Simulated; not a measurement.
Fractional charge and spin in the 7s shell of bohrium: the spin-up occupation runs from 0 to 1 and the spin-down occupation from 0 to 1; the fullest corner is Bh+, [Rn] 5f14 6d(up 2, down 2) 7s(up 1, down 1). All-electron calculation, scalar-relativistic Kohn-Sham, r2SCAN, spin-polarised, spherical densities, finite nucleus; meta-GGA in the generalised Kohn-Sham scheme; Fermi nuclear charge, rms radius of each element as measured or else 0.836 A^(1/3) + 0.57 fm. Program: a radial shooting solver on a logarithmic mesh with Libxc functionals. Energy (eV) minus the two flat planes that join the four corners (they meet along the diagonal where the two added fractions sum to one electron); zero is where a piecewise linear energy would lie.

\begin{tabular}{lrrrrr}
down \ up & 0 & 0.25 & 0.5 & 0.75 & 1 \\ \hline
0 & 0.000 & -0.671 & -0.893 & -0.665 & 0.000 \\
0.25 & -0.671 & -0.790 & -0.466 & 0.298 & -0.630 \\
0.5 & -0.893 & -0.466 & 0.394 & -0.437 & -0.841 \\
0.75 & -0.665 & 0.298 & -0.437 & -0.743 & -0.628 \\
1 & 0.000 & -0.630 & -0.841 & -0.628 & 0.000 \\
\end{tabular}

Corners above the fullest one (they belong to Bh2+ and the next ion): (up 1, down 0) 18.497 eV, (up 0, down 1) 18.497 eV, (up 0, down 0) 45.486 eV. With half an added electron in each spin the energy lies 0.394 eV from the planes, and with half an added electron in spin up alone -0.893 eV. The planes are only a guide here: the flat-plane condition holds for ground states with one frontier orbital, while this shell lies below other occupied shells, so the corners above the fullest one are inner-hole states and not the ground states of those ions.

Run times: 15 timed runs behind this took 0.34 to 0.37 s of wall time each (median 0.34 s), on one thread (processor not recorded).
